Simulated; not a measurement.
Consider the ligand exchange at a B–S bond: `[OH][AlH][S]BF` + `FCS` → `FBSCF` + `[OH][AlH][SH]`.

Calculated with an electronic-structure code (gas phase, PBE0-D4/def2-TZVP geometries, no zero-point term in ΔE). CCSD(T)/CBS adds triple-zeta CCSD(T) − MP2 to the extrapolated MP2 energy (def2 sets, frozen cores). Functionals use def2-TZVPP. B3LYP here is the variant with VWN-RPA as its local correlation; programs differ in this. HSE06 is defined as in plane-wave codes. Each species was taken in one conformer, which may not be the lowest. Close contacts that the SMILES don't draw, and that count in the energies: F···Al 2.04 Å in `[OH][AlH][S]BF`.

```
             level  ΔE (kJ/mol)  difference from CCSD(T)/CBS
       LDA (SPW92)         15.7                          0.6
            PBE-D4          9.1                         -6.0
         revPBE-D4          7.2                         -7.9
           BLYP-D4          3.6                        -11.5
            B97M-V         10.0                         -5.1
           PBE0-D4         10.4                         -4.7
          B3LYP-D4          5.6                         -9.5
        r2SCANh-D4         12.8                         -2.3
        r2SCAN0-D4         12.9                         -2.2
          BHLYP-D4          7.1                         -8.0
      CAM-B3LYP-D4          8.3                         -6.8
           ωB97X-V         11.9                         -3.2
           ωB97M-V         14.5                         -0.6
            B2PLYP          8.3                         -6.8
          PBE-QIDH         13.3                         -1.8
            revPBE          4.1                        -11.0
              BLYP          0.8                        -14.3
              PBE0          9.3                         -5.8
             B3LYP          3.4                        -11.7
           r2SCANh         12.5                         -2.6
           r2SCAN0         12.6                         -2.5
             HSE06          8.9                         -6.2
             BHLYP          4.9                        -10.2
         CAM-B3LYP          7.2                         -7.9
           LC-ωPBE         13.2                         -1.9
RPA@PBE/def2-TZVPP         14.0                         -1.1
      MP2/def2-SVP         22.2                          7.1
     CCSD/def2-SVP         18.0                          2.9
  CCSD(T)/def2-SVP         20.2                          5.1
     HF/def2-TZVPP         -2.5                        -17.6
    MP2/def2-TZVPP         15.9                          0.8
SCS-MP2/def2-TZVPP         12.9                         -2.2
   CCSD/def2-TZVPP         10.9                         -4.2
CCSD(T)/def2-TZVPP         13.3                         -1.8
     HF/def2-QZVPP         -1.1                        -16.2
    MP2/def2-QZVPP         17.5                          2.4
SCS-MP2/def2-QZVPP         14.3                         -0.8
      HF/CBS(def2)         -0.8                        -15.9
     MP2/CBS(def2)         17.7                          2.6
    CCSD/CBS(def2)         12.7                         -2.4
       CCSD(T)/CBS         15.1                            0
```

Largest T1 diagnostic among the species: 0.014.

Leaving LDA and LC-ωPBE aside and taking each functional with its dispersion term where it has one, the values spread over 10.9 kJ/mol, from BLYP-D4 to ωB97M-V. LDA lies +7.9 kJ/mol from PBE without D4. At CCSD(T), def2-SVP lies +5.1 kJ/mol from the extrapolated value and def2-TZVPP −1.8 kJ/mol.

CCSD(T)/CBS has its own doubt, a few kJ/mol and more with outer-core shells, so smaller differences from it don't rank the levels.

Wall times of runs on species here (6 to 8 atoms): revPBE-D4/def2-TZVPP single point (4 runs), 1.1 to 3.2 s each; CCSD(T)/def2-SVP single point (4 runs), 0.7 to 4.9 s each; LC-wPBE/def2-TZVPP single point (3 runs), 1.4 to 4.2 s each; r2SCAN0-D4/def2-TZVPP single point (4 runs), 2.4 to 8 s each; MP2/def2-QZVPP single point (4 runs), 7 to 28 s each; PBE0-D4/def2-TZVP vibrational analysis (4 runs), 38 s to 2.9 min each. They ran on 2 threads of Arm Neoverse V1 (where recorded). Some hosts were shared, and the program was a development build.
